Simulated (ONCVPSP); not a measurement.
**Pseudopotentials across the periodic table**

Generated with ld1.x 7.5 (TM, RRKJ, ultrasoft, PAW), atompaw 4.2 or ONCVPSP 4.0.1. The cutoff is in Ry: for ld1.x and atompaw files where the sum of valence levels is converged to 10 mRy in a Bessel basis, for ONCV files where the hardest occupied wave has 1 mHa per electron of residual kinetic energy. The error is the largest all-electron minus pseudo excitation energy over each file’s own four to seven test configurations (ionisations up to +4, promotions, holes and added fractions of an electron), all of which were solved. The labels leave out finer settings (local radius, basis sizes, second energies), which also bear on the numbers. Spin-polarised tests are not counted. The rows are a selection from randomly drawn settings: files with unsolved tests, undetermined cutoffs or missed reference levels are left out.

A true bound ghost makes a file unfit for plane-wave use even where its test errors are small: the radial tests pick states by their node count and pass the ghost by.

```tsv
element	potential	cutoff (Ry)	largest error (meV)	bound ghosts
Cl	ONCV, PBE, non-relativistic, rc 1.18/1.18 (sp), local p, core correction yes, reference 3s2 3p4.5, qcut 4.7/6.2, projectors 2/0	56	+2.2	none
Hg	ONCV, PBE, scalar-relativistic, rc 2.20/1.15/1.95 (spd), local smoothed, core correction yes, reference 5p6 5d10 6s2, qcut 2.7/7.4/8.2, projectors 2/2/2	253	-177	s
Hg	ONCV, revPBE, fully relativistic, rc 1.48/0.90/1.62 (spd), local smoothed, core correction no, reference 5s2 5p6 5d10 6s2, qcut 6.1/6.8/8, projectors 2/2/2	314	+18	s
Ac	ONCV, LDA (Perdew-Wang 92), scalar-relativistic, rc 1.70/2.40/2.70/2.55 (spdf), local smoothed, core correction no, reference 6s2 6p6 6d1, qcut 3.1/4.9/3.5/5, projectors 3/2/2/2	70	+117	p
Bk	ONCV, PBE, scalar-relativistic, rc 2.55/1.95/2.10/1.15 (spdf), local smoothed, core correction yes, reference 5f9 6s2 6p6 7s1.5, qcut 5.9/4.1/4.7/9.4, projectors 2/2/2/3	371	-20	s, p
Fm	ONCV, LDA (Perdew-Zunger), fully relativistic, rc 2.15/2.60/2.30/1.25 (spdf), local smoothed, core correction yes, reference 5f12 6s2 6p6 7s2, qcut 6/5.4/4.6/13.3, projectors 2/2/1/2	142	-6.5	s
```

Problem. Fill in the row for P: ONCV, PBE, scalar-relativistic, rc 1.30/1.30/1.10 (spd), local smoothed, core correction no, reference 3s2 3p1.5, qcut 4/7.3/8.4, projectors 2/3/2.

Solution. cutoff 100 Ry, largest error +140 meV, bound ghosts: p.

Problem. Fill in the row for Ga: ONCV, PBE, scalar-relativistic, rc 1.90/2.70/2.45 (spd), local smoothed, core correction no, reference 4s2 4p0.75, qcut 3.1/3.6/4.5, projectors 3/2/1.

Solution. cutoff 37 Ry, largest error +51 meV, bound ghosts: none.

Problem. Fill in the row for Ru: ONCV, Wu-Cohen, scalar-relativistic, rc 2.90/1.85/1.70/3.15 (spdf), local smoothed, core correction yes, reference 4p6 4d6 5s2, qcut 2.9/8.1/10.8/3.6, projectors 3/2/2/1.

Solution. cutoff 56 Ry, largest error -88 meV, bound ghosts: s.

Cost: 9 timed runs behind this took 2.8 to 13 s of wall time each (median 5.5 s), on one thread (processor not recorded).
